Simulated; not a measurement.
Basis-set extrapolation for C₂H₇AlO, SMILES `[CH3][Al]([CH3])[OH]` (PBE0-D4/def2-TZVP geometry, frozen core, the Gaussian-basis code of the program). Multiplicity 1, RHF reference.

```tsv
	def2-TZVPP	def2-QZVPP
HF	-396.740273	-396.755285
MP2 correlation	-0.683834	-0.732433
CCSD(T) correlation	-0.745936	not run
```

Energies in hartree. Use E(X) = E(∞) + A·exp(−7.88·√X) for Hartree–Fock and E(X) = E(∞) + B·X^(−2.97) for correlation, with X = 3 and 4, and add CCSD(T) minus MP2 of the smaller set to the MP2 limit.

Problem. What is the CCSD(T) energy at the basis-set limit?

Solution. HF limit: -396.755285 + (-0.015012) × 0.13774 = -396.75735. MP2 limit: -0.732433 + (-0.048599) × 0.74074 = -0.76843. Higher-order term: -0.745936 − (-0.683834) = -0.06210. Total: -397.58788 hartree, 266.9 kJ/mol below CCSD(T)/def2-TZVPP.

Wall times of runs on this molecule (11 atoms): PBE0-D4/def2-TZVPP single point, 6.5 s; PBE0-D4/def2-TZVP vibrational analysis, 4.7 min. They ran on 2 threads (processor not recorded). The program was a development build.
